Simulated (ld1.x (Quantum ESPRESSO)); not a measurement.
LDA (PZ) TM dataset for Po (Z = 84), scalar-relativistic all-electron reference.

Po, norm-conserving Troullier–Martins (Kleinman–Bylander form), made with ld1.x (Quantum ESPRESSO) 7.5 (LDA (PZ), scalar-relativistic). Core [Xe] 4f14 5d10, reference 6s1 6p5. Waves: 6s (bound): rc 1.75 bohr; 6d channel at 0.3 Ry: rc 1.65 bohr; 6p (bound): rc 1.75 bohr. Local part: the p channel. Core correction: none.

All-electron outer shells of the reference configuration (LDA (PZ), scalar-relativistic, ld1.x):

```tsv
shell	level (eV)	outermost node (bohr)	outermost maximum (bohr)
5p	-107.95	0.47	0.83
5d	-34.90	0.50	0.99
6s	-18.19	0.95	1.77
6p	-6.44	1.10	2.27
```

Calculated quality:

| Property | Result |
| --- | --- |
| Cutoffs needed | 40 Ry and 90 Ry (the cutoffs (Ry, on a coarse ladder) from which the occupation-weighted sum of valence levels, in a spherical-Bessel basis at the reference potential, stays within 10 and 1 mRy of its value at 400 Ry) |
| Ghost test | ghost state, extra bound levels that the all-electron valence spectrum of the same l lacks: s at -95.0 eV; a true bound ghost makes a file unfit for plane-wave use (spherical-Bessel basis up to 400 Ry, 20 bohr box) |
| Largest excitation error | +230 meV (all-electron minus pseudo) for 6s2 6p0, out of 7 test configurations |

Generation and tests took about 2.5 s on one core of a shared server CPU.
